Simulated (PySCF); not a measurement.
A TDDFT job was run through a driver script with this input:

```
{"job": {"kind": "uv", "xc": "CAM-B3LYP", "basis": "def2-SVPD", "ip": true, "dynamic": true}, "charge": 0, "multiplicity": 1}
C      0.347813     1.348136    -0.664967
C     -0.273614     0.258609     0.209758
C     -1.563161    -0.260044    -0.439965
C     -0.605757     0.841850     1.597305
B      0.680265    -0.964000     0.513123
P      2.548949    -0.939378     0.308805
H      1.265309     1.759224    -0.212746
H     -0.352811     2.188690    -0.806612
H      0.609802     0.965299    -1.664662
H     -1.370843    -0.704686    -1.429947
H     -2.280520     0.566781    -0.584690
H     -2.052112    -1.026002     0.181674
H     -1.078660     0.094948     2.253510
H      0.293335     1.222822     2.108902
H     -1.309301     1.686354     1.489788
H      0.222700    -1.919408     1.104361
H      2.755783    -0.370759    -0.976065
H      2.852837    -2.294552     0.015550
```

Its output, with some lines taken out ([cut]):

```
coarse grid: 14496 points
cycle   1  E = -525.3902461563  dE =  3.452e-01  |g| = 2.925e-01  |ddm| = 9.052e+00
cycle   2  E = -525.4033702240  dE = -1.312e-02  |g| = 2.385e-01  |ddm| = 1.684e+00
cycle   3  E = -525.4185311940  dE = -1.516e-02  |g| = 3.752e-02  |ddm| = 6.700e-01
cycle   4  E = -525.4189139950  dE = -3.828e-04  |g| = 1.559e-02  |ddm| = 1.327e-01
cycle   5  E = -525.4189787508  dE = -6.476e-05  |g| = 2.512e-03  |ddm| = 5.815e-02
cycle   6  E = -525.4189808601  dE = -2.109e-06  |g| = 7.684e-04  |ddm| = 9.706e-03
final grid: 132432 points
cycle   7  E = -525.4965244458  dE = -3.371e-05  |g| = 3.545e-03  |ddm| = 2.014e-01
cycle   8  E = -525.4965249218  dE = -4.760e-07  |g| = 3.378e-03  |ddm| = 3.090e-02
cycle   9  E = -525.4965278783  dE = -2.957e-06  |g| = 2.062e-04  |ddm| = 7.449e-03
cycle  10  E = -525.4965278877  dE = -9.343e-09  |g| = 1.320e-04  |ddm| = 1.264e-03
cycle  11  E = -525.4965278924  dE = -4.746e-09  |g| = 2.110e-05  |ddm| = 4.868e-04
cycle  12  E = -525.4965278926  dE = -1.485e-10  |g| = 3.856e-06  |ddm| = 8.695e-05
converged SCF energy = -525.4965278926

Static polarisability (au): isotropic 92.360, principal 82.166 86.320 108.596

Singlet excitations
state   eV       nm        f      main configurations
  1   4.9490    250.5   0.07675   H->L 0.86
  2   5.7011    217.5   0.01080   H-1->L 0.83, H-2->L 0.09
  3   6.4154    193.3   0.07873   H-2->L 0.72
  4   6.5582    189.1   0.04395   H->L+1 0.65, H->L+3 0.21, H->L+4 0.08
[cut]
  6   7.3630    168.4   0.01554   H-3->L 0.96
[cut]
  8   7.7072    160.9   0.14042   H->L+6 0.40, H->L+4 0.23, H->L+2 0.11
  9   7.8553    157.8   0.00617   H-1->L+1 0.36, H->L+2 0.12, H->L+3 0.12
 10   8.1015    153.0   0.03182   H-1->L+1 0.38, H->L+4 0.26

Triplet excitations (Tamm-Dancoff, eV): 3.8339 5.1479 5.6942 5.8371
[cut]
Vertical electron affinity (delta-SCF) = -0.3479 eV
```

The calculation used PySCF 2.14.0, density-fitted response routines, TDDFT CAM-B3LYP/def2-SVPD, vertical, gas phase, core orbitals frozen in the response. The structure is a single PBE0-D3(BJ)/def2-SVP conformer in the gas phase; no vibrational or solvent corrections.

**Question.** Restore the lines that were cut, in order.

**Answer.** 
```
  5   6.7789    182.9   0.07610   H->L+2 0.48, H->L+3 0.20, H->L+1 0.15
  7   7.4249    167.0   0.00095   H-4->L 0.83, H-2->L 0.11
Vertical ionisation energy (delta-SCF) = 9.3058 eV
```

**Question.** Which orbital energies lie behind H and L?

**Answer.** HOMO -8.49 eV and LUMO -0.21 eV, a gap of 8.28 eV; state 1 differs from that by -3.33 eV.

**Question.** What share of the summed oscillator strength falls to the strongest level in this window?

**Answer.** State 8 at 161 nm: 0.1404 of 0.4812, or 29%.

**Question.** What is the gap between the lowest singlet and the lowest triplet?

**Answer.** 4.9490 − 3.8339 = 1.1151 eV (full response against Tamm–Dancoff).

**Question.** Write the structure that the coordinates describe.

**Answer.** `CC(C)(C)BP` (C4H12BP), point group C1.

The SCF starts on a coarse grid; the energy jumps when the final grid takes over, and dE counts afresh there. H and L stand for HOMO and LUMO.

The values belong to the conformer `[CH3:1][C:2]([CH3:3])([CH3:4])[BH:5][PH2:6]`: C1–C2–B5–P6 18°, H–P6–B5–C2 -48°, H–P6–B5–C2 -151°.

Time and hardware: the TDDFT CAM-B3LYP/def2-SVPD run behind this (18 atoms in its input) needed 4 min on one thread of Arm Neoverse N1, with a peak memory of 1 GiB. The host was shared with other jobs.
